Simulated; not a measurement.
Basis-set series for CH₆AsOP (`C[AsH]OP`). The species carries charge 0 and has multiplicity 1. The structure was optimised at the PBE0-D4/def2-TZVP level. It is one conformer, not always the lowest.

```json
{"functional": "PBE0-D4", "basis": "def2-SVP", "functions": "108", "energy (Eh)": "-2693.15988", "HOMO (eV)": "-6.78", "LUMO (eV)": "-0.36"}
{"functional": "PBE0-D4", "basis": "def2-TZVPP", "functions": "236", "energy (Eh)": "-2693.70219", "HOMO (eV)": "-6.88", "LUMO (eV)": "-0.69"}
{"functional": "ωB97M-V", "basis": "def2-SVP", "functions": "108", "energy (Eh)": "-2693.48303", "HOMO (eV)": "-8.98", "LUMO (eV)": "1.73"}
{"functional": "ωB97M-V", "basis": "def2-TZVPP", "functions": "236", "energy (Eh)": "-2694.03022", "HOMO (eV)": "-9.10", "LUMO (eV)": "1.26"}
```

Problem. Give the rows for def2-QZVPP. (Estimate.)

Solution. The program gave:
| functional | basis | functions | energy (Eh) | HOMO (eV) | LUMO (eV) |
| --- | --- | --- | --- | --- | --- |
| PBE0-D4 | def2-QZVPP | 453 | -2693.76920 | -6.93 | -0.82 |
| ωB97M-V | def2-QZVPP | 453 | -2694.09522 | -9.15 | 1.03 |

Positive LUMOs are unbound and depend on the basis. Scalar relativity is left out up to krypton.

Wall times of runs on this molecule (10 atoms): PBE0-D4/def2-SVP single point, 1.2 s; wB97M-V/def2-SVP single point, 5 s; PBE0-D4/def2-QZVPP single point, 9 s; wB97M-V/def2-TZVPP single point, 12 s; wB97M-V/def2-QZVPP single point, 19 s; PBE0-D4/def2-TZVP vibrational analysis, 2.3 min. They ran on 4 threads (processor not recorded). The program was a development build.
